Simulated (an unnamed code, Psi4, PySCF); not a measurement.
C4H7FOSi (SMILES F[C@H]1C=C[SiH2]OC1), singlet, geometry from GFN2-xTB. Base run: PySCF with CAMB3LYP/STO-3G.

Input for PySCF:
```python
from pyscf import gto, scf, dft

mol = gto.M(
    atom='''
F    -1.003541    0.001003    1.629509
C    -1.371092    0.146457    0.294111
C    -0.738411    1.390407   -0.258327
C     0.574167    1.454915   -0.443435
Si    1.535680   -0.144972   -0.184048
O     0.430748   -1.272507   -0.597274
C    -0.943058   -1.131058   -0.437669
H    -2.465865    0.210258    0.296976
H    -1.405919    2.220485   -0.451525
H     1.014367    2.368481   -0.812821
H     2.571199   -0.360965   -1.183216
H     1.967979   -0.273530    1.206277
H    -1.312108   -1.991076    0.134682
H    -1.412923   -1.137341   -1.429168
''',
    basis='sto-3g',
    charge=0,
    spin=0,
    verbose=3,
)

mf = dft.RKS(mol)
mf.xc = 'camb3lyp'
mf.kernel()
```

The same geometry, method and basis name were run in the unnamed code and Psi4 and PySCF, at each program's defaults and at the settings that a row names. The base is PySCF at its defaults. Differences at the defaults can come from grids, fitting, cores and function types together.

```csv
code and settings,ΔE vs base (µEh),basis functions,E (Eh),SCF cycles,dipole (D)
"PySCF, defaults (exact integrals, its default grid, spherical functions)",0.0,46,-613.24738,10,0.92
"Psi4, defaults (density fitting with its default set, its default grid, spherical functions)",-2487,46,-613.24987,8,0.92
"unnamed code, defaults (factorised integrals, its default grid, spherical functions)",-1.7,46,-613.24738,-,-
"PySCF, density fitting with def2-universal-jkfit",-2478,46,-613.24986,10,0.92
"PySCF, fine grid",-6.9,46,-613.24739,10,0.92
"Psi4, exact integrals, spherical functions, fine grid",-5.8,46,-613.24739,12,0.92
"unnamed code, high accuracy",-6.4,46,-613.24739,-,-
```
